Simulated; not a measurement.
Charge is removed step by step from the 6s level of the americium ion Am2+, starting from [Rn] 5f7. Method: scalar-relativistic Kohn-Sham, r2SCAN, spin-unpolarised, spherical densities, finite nucleus; meta-GGA in the generalised Kohn-Sham scheme; Fermi nuclear charge, rms radius 5.9048 fm; computed with a radial shooting solver on a logarithmic mesh with Libxc functionals. At the starting occupation the eigenvalue is -65.458 eV. Estimate the energy to remove one whole electron from this level, the eigenvalue at the end, and how far E(n) bends from a straight line.

Answer. Delta-SCF 71.791 eV; final eigenvalue -78.456 eV; the deviation from the straight line is -1.626 eV at 0.5 electron removed, the largest on the grid computed. Slater's transition state (half an electron removed) gives 71.831 eV. Integrating minus the eigenvalue over the occupation (Janak's theorem) gives 71.873 eV. In this scalar-relativistic scheme the density is built from large components alone, so the theorem holds only approximately. The mean slope of the eigenvalue, de/dn, is 13.0 eV per electron.

Time and hardware: 5 timed runs behind this needed 0.17 to 0.18 s of wall time each (median 0.17 s), on one thread (processor not recorded).
